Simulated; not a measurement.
Task: Pa V, configuration [Rn] 5f1. Method: Dirac Kohn-Sham, PBE, spin-unpolarised, spherical densities, finite nucleus; open shells fill j = l - 1/2 first; Fermi nuclear charge, rms radius 5.6995 fm; computed with a radial shooting solver on a logarithmic mesh with Libxc functionals. Some entries of the table are withheld. Estimate them.

orbital  occ.  eigenvalue (eV)  <1/r> (bohr^-1)  <r> (bohr)
1s1/2       2        -112666.6            120.1     0.01388
2s1/2       2        -20986.84            30.30         (1)
2p1/2       2        -20250.44            30.28     0.04661
2p3/2       4        -16625.54            22.50     0.05670
3s1/2       2        -5305.773            11.04      0.1496
3p1/2       2        -4966.697            10.96      0.1406
3p3/2       4        -4134.007            8.903      0.1588
3d3/2       4        -3587.584            8.806         (2)
3d5/2       6        -3417.612            8.386         (3)
4s1/2       2        -1369.803            4.731      0.3258
4p1/2       2              (4)              (5)      0.3242
4p3/2       4              (6)              (7)      0.3605
4d3/2       4        -754.4288            3.735      0.3578
4d5/2       6        -714.5946            3.588      0.3688
4f5/2       6        -391.1186            3.316      0.3596
4f7/2       8        -380.8486            3.260      0.3651
5s1/2       2        -330.7259            2.089      0.6827
5p1/2       2        -271.7223            1.978      0.7111
5p3/2       4        -221.3936            1.719      0.7896
5d3/2       4              (8)            1.497      0.8878
5d5/2       6              (9)            1.443      0.9156
6s1/2       2         -80.8939           0.8980       1.482
6p1/2       2         -63.3234           0.8059       1.633
6p3/2       4         -54.1926           0.7079       1.823
5f5/2       1         -38.1665           0.9485       1.377
5f7/2       0         -37.3161           0.9296       1.404

Result: 
(1) 2s1/2 <r> (bohr): 0.05750
(2) 3d3/2 <r> (bohr): 0.1370
(3) 3d5/2 <r> (bohr): 0.1424
(4) 4p1/2 eigenvalue (eV): -1216.709
(5) 4p1/2 <1/r> (bohr^-1): 4.623
(6) 4p3/2 eigenvalue (eV): -1000.851
(7) 4p3/2 <1/r> (bohr^-1): 3.917
(8) 5d3/2 eigenvalue (eV): -134.5475
(9) 5d5/2 eigenvalue (eV): -127.0740

Run time: the run behind this took 0.25 s (wall time) on one thread (processor not recorded).
